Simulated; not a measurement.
Question: Coulomb parameter of the 4f shell of the europium ion Eu+ in the model configuration [Xe] 4f7 6s1, as a second difference U = [E(n + 0.25) + E(n - 0.25) - 2 E(n)] / (0.25)^2 with all orbitals relaxed. "Bare": the charge of the atom changes with n. "Screened": the 6s shell takes up the change at fixed total charge, which measures U(4f,4f) + U(6s,6s) - 2 U(4f,6s). Calculated with a radial shooting solver on a logarithmic mesh with Libxc functionals: Dirac Kohn-Sham, PBE, spin-unpolarised, spherical densities, finite nucleus; open shells are shared between the two j in proportion to 2j + 1; Fermi nuclear charge, rms radius 5.1115 fm. Estimate both.

Answer: U(bare) = 13.755 eV, U(screened by 6s) = 5.492 eV.

Cost: 5 timed runs behind this took 0.16 s of wall time each, on one thread (processor not recorded).
